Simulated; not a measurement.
`[CH3][Zn][SiH2]Cl` + `B[SiH](O)F` → `B[SiH](F)OC` + `Cl[SiH2][ZnH]`  (substitution at a C–Zn bond)

Gas-phase electronic energies from the program, PBE0-D4/def2-TZVP geometries. CCSD(T)/CBS adds triple-zeta CCSD(T) − MP2 to the extrapolated MP2 energy (def2 sets, frozen cores). Functionals use def2-TZVPP. Scalar relativity is left out up to krypton. One conformer a species, not always the lowest.

`[CH3][Zn][SiH2]Cl`:

Cartesian coordinates in Å:
```
C -1.138 1.383 -1.318
Zn -0.128 0.116 -0.237
Si 1.101 -1.403 1.127
Cl 1.160 -0.640 3.066
H -1.937 0.878 -1.867
H -0.489 1.880 -2.043
H -1.594 2.152 -0.688
H 0.506 -2.765 1.240
H 2.520 -1.601 0.720
```

`B[SiH](O)F`:

```xyz
8

B    -0.106    0.536    1.265
Si   -0.343   -0.439   -0.483
O     1.088   -0.616   -1.263
F    -1.353    0.467   -1.342
H    -0.544    0.144    2.306
H     0.510    1.563    1.287
H    -0.915   -1.803   -0.445
H     1.663    0.149   -1.326
```

`B[SiH](F)OC`:

Z-matrix (Å, degrees):
```
Si
F 1 1.606
O 1 1.631 2 111.3
B 1 2.010 2 109.5 3 115.1
H 1 1.489 2 104.4 3 -117.2
C 3 1.411 1 126.0 2 -77.6
H 4 1.195 1 122.6 2 130.0
H 4 1.195 1 119.7 2 -51.4
H 6 1.091 3 108.6 1 -150.4
H 6 1.096 3 111.6 1 -30.6
H 6 1.093 3 110.3 1 90.5
```

`Cl[SiH2][ZnH]`:

```xyz
6

Cl   -1.001    1.569   -1.386
Si   -0.067   -0.170   -0.726
Zn    0.313    0.028    1.620
H    -0.962   -1.296   -1.112
H     1.171   -0.314   -1.542
H     0.547    0.182    3.147
```

CCSD(T)/CBS gives +0.92 eV.

(1) Another level gave +0.87 eV. Which?
A. MP2/def2-TZVPP
B. LDA (SPW92)/def2-TZVPP
C. HF/def2-TZVPP
D. RPA@PBE/def2-TZVPP

Largest T1 diagnostic among the species: 0.014.

Answers

(1) B. LDA (SPW92) 0.87, MP2/def2-TZVPP 0.97, RPA@PBE/def2-TZVPP 0.78, HF/def2-TZVPP 0.63 eV.

Leaving LDA and LC-ωPBE aside and taking each functional with its dispersion term where it has one, the values, not all of them listed here, spread over 0.15 eV, from BHLYP-D4 to PBE-QIDH. The D4 term adds −0.03 eV with B3LYP and −0.02 eV with PBE0; it sums over pairs of atoms, weighted by their polarisabilities, and B3LYP, whose exchange is more repulsive, gets the larger term.

B3LYP here is the variant with VWN-RPA as its local correlation; programs differ in this.

Wall-clock times of runs on species here (6 to 11 atoms): LC-wPBE/def2-TZVPP single point (4 runs), 2 to 2.8 s each; PBE0-D4/def2-TZVPP single point (4 runs), 2 to 3.3 s each; BHLYP-D4/def2-TZVPP single point (4 runs), 2.2 to 3.9 s each; PBE0-D4/def2-TZVP relaxation (4 runs), 12 to 49 s each; CCSD(T)/def2-TZVPP single point (2 runs), 68 s to 1.9 min each; PBE0-D4/def2-TZVP vibrational analysis (4 runs), 68 s to 2.1 min each. They ran on 2 to 4 threads of various AMD EPYC and Arm Neoverse processors (where recorded). Some hosts were shared, and the program was a development build.
